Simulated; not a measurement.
The numbers below are computed, except where a source is named.
Species: H. Configuration: 1s1. Code: a radial shooting solver on a logarithmic mesh with Libxc functionals. Model: Dirac Kohn-Sham, PBE, spin-unpolarised, spherical densities, finite nucleus; Gaussian nuclear charge, rms radius 0.8783 fm.

X-ray form factor f0, the Fourier transform of the density (f0(0) = 1):

sin(theta)/lambda (1/angstrom),f0 (electrons)
0.05,0.936
0.1,0.779
0.15,0.598
0.2,0.438
0.25,0.314
0.3,0.224
0.4,0.117
0.5,0.064
0.6,0.037
0.8,0.014
1,0.006
1.25,0.003
1.5,0.001
2,0.000

The run behind this took 2.9 s on one thread (processor not recorded).
